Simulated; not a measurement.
A structure relaxed at PBE-D4/def2-SVP, charge 0, doublet:

| atom | x (Å) | y (Å) | z (Å) |
| --- | --- | --- | --- |
| C1 | 1.539 | -1.621 | -0.303 |
| C2 | 1.458 | -2.227 | 1.099 |
| C3 | 2.596 | -0.519 | -0.409 |
| C4 | -0.534 | 2.102 | 2.054 |
| C5 | -3.022 | -0.932 | 0.276 |
| C6 | -0.486 | 1.912 | -2.639 |
| O7 | 0.252 | -1.133 | -0.688 |
| O8 | -0.208 | 0.865 | 1.461 |
| O9 | -2.322 | 0.145 | -0.305 |
| O10 | -0.031 | 1.692 | -1.324 |
| V11 | -0.556 | 0.387 | -0.226 |
| H12 | 1.789 | -2.427 | -1.034 |
| H13 | 1.185 | -1.441 | 1.835 |
| H14 | 2.428 | -2.671 | 1.399 |
| H15 | 0.686 | -3.021 | 1.134 |
| H16 | 2.597 | -0.070 | -1.422 |
| H17 | 2.391 | 0.286 | 0.329 |
| H18 | 3.608 | -0.922 | -0.204 |
| H19 | -0.208 | 2.960 | 1.422 |
| H20 | -0.028 | 2.185 | 3.041 |
| H21 | -1.632 | 2.194 | 2.222 |
| H22 | -2.566 | -1.913 | 0.004 |
| H23 | -4.075 | -0.926 | -0.081 |
| H24 | -3.036 | -0.854 | 1.389 |
| H25 | 0.124 | 1.338 | -3.375 |
| H26 | -0.394 | 2.992 | -2.890 |
| H27 | -1.554 | 1.618 | -2.767 |

Give its formula, name or SMILES.

V(OiPr)(OMe)3 (C₆H₁₆O₄V).

Summarise the bond lengths by kind (pairs closer than 1.2 times the sum of covalent radii, bridged metal pairs left out).

4 × C–O 1.41 to 1.43 Å; 4 × O–V 1.78 to 1.79 Å; 2 × C–C 1.53 Å; 16 × C–H 1.11 to 1.12 Å. The metal has 4 neighbours: O 1.78 Å, O 1.79 Å, O 1.78 Å, O 1.79 Å.

Timing: the PBE-D4/def2-SVP relaxation behind this (27 atoms in its input) took 93 s of wall time on one NVIDIA H100 GPU, with 2 threads of AMD EPYC 7R13. Launch command: `dft run in.yaml --threads 2 --pin off --events-out ev --progress --plain --max-ram 22528MiB --backend cuda --devices 0, --max-vram 18GiB`. The host and GPU were shared, and the program was a development build.
